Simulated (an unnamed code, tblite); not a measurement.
Spin states of trans-PdH2(CNMe)2 (C₄H₈N₂Pd), formally d⁸, each relaxed with PBE-D4/def2-SVP in the unnamed code. Electronic energies in the gas phase.

In the def2 sets Pd takes a core potential, while STO-3G treats all electrons; there is no spin–orbit coupling. The xTB rows come from tblite. Correlated methods freeze 6 core orbitals; core or outer-core shells of Pd are correlated, in sets that lack core-valence functions. The name describes the singlet; other states may take another shape.

Singlet geometry:

```xyz
15

Pd   -0.001    0.000    0.000
H     0.787    0.266    1.418
C    -0.939    1.670    0.206
N    -1.514    2.695    0.333
C    -2.197    3.917    0.480
H    -1.529    4.685    0.921
H    -3.071    3.788    1.151
H    -2.560    4.284   -0.503
H    -0.789   -0.267   -1.419
C     0.938   -1.671   -0.207
N     1.514   -2.696   -0.333
C     2.197   -3.917   -0.480
H     3.121   -3.769   -1.077
H     1.560   -4.661   -1.001
H     2.483   -4.326    0.511
```

Triplet geometry:

```tsv
atom	x (Å)	y (Å)	z (Å)
Pd1	0.2352	0.0852	-0.0431
H2	-1.1143	-0.1504	-0.9294
C3	-0.2007	1.9615	0.3122
N4	-0.6761	3.0186	0.5774
C5	-1.3040	4.2347	0.8955
H6	-2.2235	4.3691	0.2868
H7	-0.6271	5.0930	0.6985
H8	-1.5906	4.2569	1.9685
H9	-0.4406	-0.4319	1.3493
C10	0.9609	-1.6816	-0.4775
N11	1.1882	-2.8291	-0.6896
C12	1.4032	-4.1957	-0.9354
H13	0.5273	-4.7956	-0.6076
H14	2.2984	-4.5575	-0.3866
H15	1.5637	-4.3771	-2.0192
```

Only these spin states were relaxed.

```json
{"level": "GFN2-xTB", "triplet − singlet (kJ/mol)": "258.2", "lowest of these": "singlet", "remarks": "–"}
{"level": "HF/STO-3G", "triplet − singlet (kJ/mol)": "15.6", "lowest of these": "singlet", "remarks": "spin-contaminated (⟨S²⟩ 2.13) (triplet)"}
{"level": "PBE0-D4/def2-TZVP", "triplet − singlet (kJ/mol)": "170.1", "lowest of these": "singlet", "remarks": "–"}
{"level": "B2PLYP/def2-TZVP", "triplet − singlet (kJ/mol)": "174.7", "lowest of these": "singlet", "remarks": "test for broken spin undecided (singlet)"}
{"level": "MP2/def2-TZVP", "triplet − singlet (kJ/mol)": "184.6", "lowest of these": "singlet", "remarks": "test for broken spin undecided (singlet)"}
```

(1) Estimate the rows for GFN1-xTB, HF/def2-TZVP, PBE-D4/def2-TZVP, r2SCAN-D4/def2-TZVP, BHLYP-D4/def2-TZVP.

(2) How do the metal–ligand distances follow the spin state?

Results:

(1) 
```
              level  triplet − singlet (kJ/mol)  lowest of these                                   remarks
           GFN1-xTB                       240.2          singlet                                         –
       HF/def2-TZVP                       175.6          singlet  test for broken spin undecided (singlet)
   PBE-D4/def2-TZVP                       158.9          singlet                                         –
r2SCAN-D4/def2-TZVP                       157.8          singlet                                         –
 BHLYP-D4/def2-TZVP                       182.2          singlet                                         –
```

The xTB methods have no term that favours high spin, so they put low spin too low.

(2) 
```
  state  donor atoms  mean metal–ligand distance (Å)  range (Å)  Mulliken spin on the metal (PBE0)
singlet            4                           1.786  1.64–1.93                                  0
triplet            4                           1.795  1.63–1.96                               0.82
```

⟨S²⟩ at PBE0-D4/def2-TZVP: singlet 0.00 (pure 0.00), triplet 2.01 (pure 2.00).

Time and hardware: inputs of 15 atoms, wall time on Intel Xeon Platinum 8259CL. PBE-D4/def2-TZVP single point in the unnamed code (2 runs), 3.8 to 7.5 s each on 4 threads; r2SCAN-D4/def2-TZVP single point in the unnamed code (2 runs), 6.5 to 13 s each on 4 threads; MP2/def2-TZVP single point in the unnamed code (2 runs), 6 to 16 s each on 4 threads; BHLYP-D4/def2-TZVP single point in the unnamed code (2 runs), 6.5 to 16 s each on 4 threads; PBE-D4/def2-SVP relaxation in the unnamed code (2 runs), 7.5 to 55 s each on 4 threads. The hosts were shared with other jobs. The unnamed code was a development build.
